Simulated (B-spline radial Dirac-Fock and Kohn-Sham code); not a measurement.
## X-ray scattering factor of Tl⁶⁴⁺

System: thallium as Tl⁶⁴⁺ in the configuration [Ne] 3s2 3p5.

Method: relativistic Hartree-Fock (Dirac-Fock) wave functions, averaged over the configuration. Computed with an atomic code on a B-spline grid. f₀ is the Fourier transform of the spherical electron density, S the Waller-Hartree incoherent function, and s = sin θ/λ. The electron scattering factor follows from the Mott-Bethe formula f_e = 0.023934 Å⁻¹·(Z − f₀)/s².

```csv
s (Å⁻¹),f₀,S,f_e (Å)
0,17.000,0.000,–
0.07,16.991,0.011,312.653
0.09,16.985,0.018,189.154
0.11,16.977,0.026,126.638
0.14,16.963,0.043,78.197
0.17,16.945,0.063,53.048
0.2,16.924,0.087,38.340
0.25,16.882,0.135,24.554
0.31,16.819,0.207,15.984
0.38,16.730,0.309,10.653
0.46,16.606,0.448,7.284
0.57,16.401,0.677,4.759
0.7,16.111,0.997,3.170
0.86,15.687,1.454,2.114
1.06,15.072,2.097,1.404
1.3,14.239,2.934,0.945
1.59,13.151,3.971,0.642
1.95,11.775,5.207,0.436
2.4,10.169,6.579,0.294
2.95,8.544,7.958,0.199
3.62,7.127,9.266,0.135
4.45,6.008,10.501,0.091
5.46,5.083,11.674,0.061
```

f₀ starts at the number of electrons, 17, and has fallen to half at s ≈ 2.97 Å⁻¹. The sum of ⟨r²⟩ over the electrons is 0.2575 bohr². For an ion f_e diverges as s goes to zero, because of the net charge.
